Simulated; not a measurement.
All-electron atom: Mg2+ in [Ne].

Calculated with a radial shooting solver on a logarithmic mesh with Libxc functionals: non-relativistic Kohn-Sham, BLYP, spin-polarised, spherical densities, point nucleus.

Energy parts (hartree):
part                      energy
total                 -199.24478
kinetic                198.91671
electron-nucleus      -469.90110
Hartree                 87.79652
exchange-correlation   -16.05692

Orbitals (lengths in bohr, moments of r in powers of bohr; <r^-3> diverges for s and p1/2; r(max) is where P^2 peaks):
\begin{tabular}{lrrrr}
orbital & occ. & eigenvalue (hartree) & r(max) & <r^-3> \\ \hline
1s & 2 & -46.99774 & 0.08537 & - \\
2s & 2 & -3.65646 & 0.5474 & - \\
2p & 6 & -2.45307 & 0.4769 & 25.74 \\
\end{tabular}

The highest occupied level is 2p at -66.751 eV. The electron density at the nucleus is 1095 e/bohr^3. Summed over all electrons, <r^2> = 4.817 bohr^2, which gives a Langevin (diamagnetic) susceptibility term of -3.81 x 10^-6 cm^3/mol. Virial ratio -V/T = 2.00165. The density falls to 0.001 e/bohr^3 at r = 2.22 bohr.

Time and hardware: the run behind this took 0.09 s (wall time) on one thread (processor not recorded).
